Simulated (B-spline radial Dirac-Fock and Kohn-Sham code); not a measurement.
# Relativistic shifts of the levels of Po⁴⁰⁺

System: Po⁴⁰⁺, [Kr] 4d8.

Both columns are ΔSCF binding energies of the configuration average from a radial B-spline solver: non-relativistic Hartree-Fock with a point nucleus, and Dirac-Fock with a finite nucleus and the Coulomb interaction alone, averaged over the two j levels with weights 2j+1.

| shell | Hartree-Fock (eV) | Dirac-Fock (eV) | shift (eV) | shift (%) |
| --- | --- | --- | --- | --- |
| 1s | 85376.6 | 95411.3 | +10034.70 | +11.75 |
| 2s | 16064.0 | 18789.9 | +2725.95 | +16.97 |
| 2p | 15523.9 | 16455.6 | +931.68 | +6.00 |
| 3s | 5220.0 | 5929.6 | +709.61 | +13.59 |
| 3p | 4966.3 | 5241.7 | +275.39 | +5.55 |
| 4s | 2326.5 | 2556.0 | +229.49 | +9.86 |
| 4p | 2208.2 | 2301.4 | +93.23 | +4.22 |
| 4d | 2000.0 | 2003.5 | +3.59 | +0.18 |

Relativity binds 1s, 2s, 2p, 3s, 3p, 4s, 4p, 4d more strongly, among those listed most of all 2s in relative terms.

Values without a named source are computed, but for edge energies of neutral atoms, which are taken from tables.
